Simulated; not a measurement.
Neutral roentgenium, configuration [Rn] 5f14 6d10 7s1 (a chosen configuration; the ground configuration is not known). All-electron calculation, Dirac Kohn-Sham, PBEsol, spin-unpolarised, spherical densities, point nucleus. Program: a radial shooting solver on a logarithmic mesh with Libxc functionals.

X-ray form factor f0, the Fourier transform of the density (f0(0) = 111):

sin(theta)/lambda (1/angstrom)  f0 (electrons)
0.05                                   109.597
0.1                                    105.863
0.15                                   100.811
0.2                                     95.336
0.25                                    89.961
0.3                                     84.906
0.4                                     75.934
0.5                                     68.340
0.6                                     61.890
0.8                                     51.694
1                                       44.228
1.25                                    37.489
1.5                                     32.443
2                                       24.647

Timing: the run behind this needed 0.46 s (wall time) on one thread (processor not recorded).
